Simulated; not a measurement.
Reaction (cleavage of the Si–B bond): `B[SiH](C)S` + CH₃OH → `CO[SiH](C)S` + BH₃

Program: an electronic-structure code. Geometries: PBE0-D4/def2-TZVP. ΔE: electronic, gas phase. CCSD(T)/CBS adds triple-zeta CCSD(T) − MP2 to the extrapolated MP2 energy (def2 sets, frozen cores). This one scheme is used for every species. Functionals use def2-TZVPP. Each species was taken in one conformer, which may not be the lowest.

`B[SiH](C)S`:

Cartesian coordinates in Å:
```
B 1.426 -0.893 1.089
Si -0.297 -0.328 0.225
C -0.261 1.402 -0.492
S -0.771 -1.785 -1.282
H 1.876 -1.994 0.976
H 2.025 -0.120 1.781
H -1.330 -0.368 1.307
H 0.491 1.483 -1.280
H -1.231 1.665 -0.920
H -0.025 2.129 0.290
H -1.904 -1.190 -1.693
```

CH₃OH:

Z-matrix (Å, degrees):
```
C
O 1 1.409
H 1 1.097 2 112.4
H 1 1.090 2 107.0 3 -118.5
H 1 1.097 2 112.4 3 123.0
H 2 0.959 1 108.5 3 -61.6
```

`CO[SiH](C)S`:

```xyz
13

C     1.934    0.301   -0.862
O     0.532    0.424   -0.849
Si   -0.438   -0.340    0.230
C    -2.164    0.235   -0.105
S     0.056    0.143    2.263
H     2.246   -0.743   -0.981
H     2.320    0.874   -1.706
H     2.373    0.697    0.060
H    -0.259   -1.812    0.093
H    -2.880   -0.312    0.511
H    -2.261    1.300    0.115
H    -2.415    0.080   -1.157
H     0.956   -0.845    2.389
```

BH₃:

Cartesian coordinates in Å:
```
B 0.000 0.000 0.000
H 0.875 -0.340 -0.736
H -0.971 -0.682 0.128
H 0.096 1.022 0.609
```

```
             level  ΔE (kJ/mol)
            PBE-D4       -107.0
           ωB97M-V       -130.3
            B2PLYP       -129.9
               PBE       -103.9
              PBE0       -110.2
     HF/def2-TZVPP       -139.9
CCSD(T)/def2-TZVPP       -126.6
     HF/def2-QZVPP       -141.2
```

Q: What does CCSD(T)/CBS give? (An estimate is asked.)

A: The calculation gave: -126.1 kJ/mol. The listed levels differ from it by 19.1, -4.2, -3.8, 22.2, 15.9, -13.8, -0.5, -15.1 kJ/mol.

Largest T1 diagnostic among the species: 0.011.

From PBE to PBE0 (25 % exact exchange), in def2-TZVPP and without D4, ΔE moves by −6.3 kJ/mol. The D4 term adds −4.8 kJ/mol with B3LYP and −2.7 kJ/mol with PBE0; it sums over pairs of atoms, weighted by their polarisabilities, and B3LYP, whose exchange is more repulsive, gets the larger term.

B3LYP here is the variant with VWN-RPA as its local correlation; programs differ in this.

CCSD(T)/CBS has its own doubt, a few kJ/mol and more with outer-core shells, so smaller differences from it don't rank the levels.

Wall-clock times of runs on species here (4 to 13 atoms): PBE-D4/def2-TZVPP single point (4 runs), 0.65 to 9 s each on 2 threads, plus one NVIDIA H100 GPU for one of the runs; wB97M-V/def2-TZVPP single point (4 runs), 1.5 to 31 s each on 2 threads, plus one NVIDIA H100 GPU for one of the runs; PBE0-D4/def2-TZVP vibrational analysis (3 runs), 3.5 s to 5.8 min each on 2 threads; CCSD(T)/def2-QZVPP single point (2 runs), 4.6 to 87 s each on 2 threads. They ran on AMD EPYC 7R13 or Arm Neoverse N1 (where recorded). Some hosts and some GPUs were shared, so the times are rough. The program was a development build.
